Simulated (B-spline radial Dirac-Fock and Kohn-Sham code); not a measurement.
Conversion-electron coefficients: Th, 1490 keV

Z = 90 (thorium), transition energy 1490 keV. Calculated with a radial atomic solver, using a Dirac-Hartree-Slater potential of the neutral atom with a Latter tail (no hole, which puts coefficients of high multipoles low close above an edge), finite nucleus with surface currents. Subshells that would emit electrons below 1 keV are left out, and so is internal pair formation.

| subshell | electron energy (keV) | E1 | E3 | E4 | M2 | M5 |
| --- | --- | --- | --- | --- | --- | --- |
| K | 1380.35 | 0.00145 | 0.00772 | 0.0137 | 0.0217 | 0.0837 |
| L1 | 1469.53 | 0.000208 | 0.00134 | 0.00266 | 0.00378 | 0.0187 |
| L2 | 1470.31 | 1.73e-05 | 0.000541 | 0.00154 | 0.000503 | 0.00487 |
| L3 | 1473.70 | 8.65e-06 | 5.47e-05 | 0.000128 | 3.15e-05 | 0.00186 |
| M1 | 1484.82 | 4.82e-05 | 0.000322 | 0.000650 | 0.000905 | 0.00468 |
| M2 | 1485.17 | 4.56e-06 | 0.000146 | 0.000421 | 0.000135 | 0.00134 |
| M3 | 1485.95 | 2.39e-06 | 1.55e-05 | 3.66e-05 | 8.92e-06 | 0.000555 |
| M4 | 1486.51 | 1.27e-08 | 1.56e-07 | 7.79e-07 | 9.63e-08 | 1.14e-05 |
| M5 | 1486.67 | 2.80e-08 | 9.05e-08 | 2.18e-07 | 3.92e-08 | 2.01e-06 |
| N1 | 1488.67 | 1.30e-05 | 8.75e-05 | 0.000178 | 0.000246 | 0.00129 |
| N2 | 1488.83 | 1.23e-06 | 3.96e-05 | 0.000114 | 3.66e-05 | 0.000366 |
| N3 | 1489.03 | 6.41e-07 | 4.18e-06 | 9.92e-06 | 2.41e-06 | 0.000152 |
| N4 | 1489.29 | 3.88e-09 | 4.77e-08 | 2.39e-07 | 2.95e-08 | 3.50e-06 |
| N5 | 1489.32 | 8.46e-09 | 2.74e-08 | 6.64e-08 | 1.18e-08 | 6.19e-07 |
| N6 | 1489.66 | 4.43e-12 | 2.41e-11 | 6.65e-11 | 8.31e-12 | 1.36e-09 |
| N7 | 1489.67 | 1.72e-11 | 4.17e-11 | 7.39e-11 | 2.20e-11 | 1.64e-10 |
| total |  | 0.00175 | 0.0103 | 0.0196 | 0.0275 | 0.118 |

Q: For a pure E4 transition, what fraction of decays emits a photon?

A: 1/(1 + α) = 0.981 with the total α = 0.0196; the total includes the outer subshells that are not listed, and pair formation is not counted.
